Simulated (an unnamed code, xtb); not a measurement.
## Relative energy of two isomers of C4H6Se

We compare X, `C=C(C)C=[Se]`, a singlet, with Y, `C[C@@H]1C=C[Se]1`, a singlet. Both are isolated molecules in the gas phase, relaxed with B3LYP/def2-SVP; each stands in its lowest conformer found.

Runs give these differences E(Y) − E(X): GFN2-xTB +15.9 kJ/mol; HF/STO-3G −77.8 kJ/mol (at GFN2-xTB geometries); r2SCAN-D4/def2-SVP +23.7 kJ/mol (at GFN2-xTB geometries).

Problem. Estimate which is lower in electronic energy at CCSD(T)/def2-SVP + ΔMP2/def2-TZVPP, and by roughly how much.

Solution. The CCSD(T)/def2-SVP + ΔMP2/def2-TZVPP calculation puts structure X lower, by 17.3 kJ/mol.

Level by level:

| level | geometry | E(Y) − E(X) (kJ/mol) | departure from the last row (kJ/mol) | job, with rough time for the two |
| --- | --- | --- | --- | --- |
| GFN2-xTB | GFN2-xTB | +15.9 | −1.4 | optimisation |
| HF/STO-3G | GFN2-xTB | −77.8 | −95.1 | single point, 0.86 s |
| r2SCAN-D4/def2-SVP | GFN2-xTB | +23.7 | +6.4 | single point, 3.6 s |
| B3LYP/def2-SVP | B3LYP/def2-SVP | +32.9 | +15.6 | optimisation, 43 s |
| HF/def2-SVP | B3LYP/def2-SVP | +35.5 | +18.2 | part of the CCSD(T) run |
| MP2/def2-SVP | B3LYP/def2-SVP | +25.4 | +8.1 | part of the CCSD(T) run |
| CCSD(T)/def2-SVP | B3LYP/def2-SVP | +33.5 | +16.2 | single point |
| CCSD(T)/def2-SVP + ΔMP2/def2-TZVPP | B3LYP/def2-SVP | +17.3 |  | single point, 66 s |

As drawn, Y has 2 C–Se in place of 1 C=Se. Structure X has no ring, Y a 4-membered ring.

HF/STO-3G puts the two in the other order. The largest departure from CCSD(T)/def2-SVP + ΔMP2/def2-TZVPP is that of HF/STO-3G, 95.1 kJ/mol. The last row adds to CCSD(T) the change of the MP2 difference between the two basis sets, here −16.2 kJ/mol, a large step that makes the value less sure.

With thermal terms from frequencies at re-optimised GFN2-xTB minima (ideal gas, soft modes damped towards free rotors, one conformer each, 298.15 K, 1 atm): on the last row, ΔE + ΔZPE = +18.6, ΔH = +17.2, ΔG = +21.5 kJ/mol.

The correlated steps freeze 13 core orbitals; the filled d shell of Se is correlated, in a basis made for valence electrons. Mirror images aren't counted in ΔG. Run with the unnamed code, xtb 6.7.1; the last row on 2 threads of Intel(R) Xeon(R) Processor @ 2.70GHz on a shared host.
